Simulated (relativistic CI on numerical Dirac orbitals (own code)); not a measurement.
Calculated at this level of theory: Dirac-Coulomb-Breit CI, orbitals from a KLI potential per configuration, model QED, unscaled Slater integrals (own radial code, finite nucleus).

The strongest absorption lines from the ground level of an ion, among the configurations computed and to levels below about 1860 eV (vacuum wavelength in nm, gf): 1.1153 (0.0012), 1.1281 (0.006), 1.5209 (0.79), 1.5237 (1.4), 1.5590 (0.012), 1.5821 (0.58), 1.6461 (0.18), 1.6648 (0.0019).

Which ion is it?
A. Es LXXV
B. Db LXXXIII
C. Es LXXIX
D. Es LXXVII

D. Es LXXVII has 23 electrons and the ground level 3s²3p⁶3d⁵ ²D5/2; the strongest line goes to 3s²3p⁵3d⁶ ²D°5/2. The pattern of lines fixes the number of electrons, and along that sequence the line energies rise steadily with the charge (about as its square where n changes within one kind of shell, about linearly where n is kept but much faster in heavy ions where fine structure, which grows about as Z⁴, sets the gap, and irregularly where shells cross), which fixes Z. Configurations outside the model, such as inner-shell arrays, can give stronger lines. At this charge energies of transitions that change n are usually good to better than 1 %, and those within a shell (Δn = 0) to a few per cent.

LS names give the leading component of a level, which can be under half, so a name can repeat, a term be missing and a line seem to break the LS rules.

Cost: the calculation behind this needed 1.6 s of wall time on one thread (processor not recorded).
